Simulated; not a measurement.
Reaction (formal exchange of groups at the Si–C bond): `O[SiH2]C[SiH](O)F` + `O=CC1CO1` → `O[Si@@H](F)[C@@H]1CO1` + `O=CC[SiH2]O`

Isolated molecules relaxed with PBE0-D4/def2-TZVP; ΔE leaves out vibrations. CCSD(T)/CBS is the MP2 limit (def2-TZVPP, def2-QZVPP) plus CCSD(T) − MP2 in def2-TZVPP, frozen cores. DFT in def2-TZVPP. B3LYP here is the variant with VWN-RPA as its local correlation; programs differ in this. One conformer a species, not always the lowest.

| level | ΔE (kJ/mol) |
| --- | --- |
| B3LYP-D4 | 31.2 |
| CCSD/CBS(def2) | 32.8 |

Question: What does CCSD(T)/CBS give? (Estimate.)

Answer: Computed: +32.0 kJ/mol. The listed levels differ from it by -0.8, 0.8 kJ/mol.

Largest T1 diagnostic among the species: 0.014.

CCSD(T)/CBS has its own doubt, a few kJ/mol and more with outer-core shells, so smaller differences from it don't rank the levels.

Wall times of runs on species here: CCSD(T)/def2-TZVPP single point (4 runs), 8.5 s to 4 min each. They ran on 2 to 4 threads of AMD EPYC 7R13 or Arm Neoverse V2 (where recorded), plus one NVIDIA H100 GPU for one of the runs. Some shared hosts and GPUs; development build.
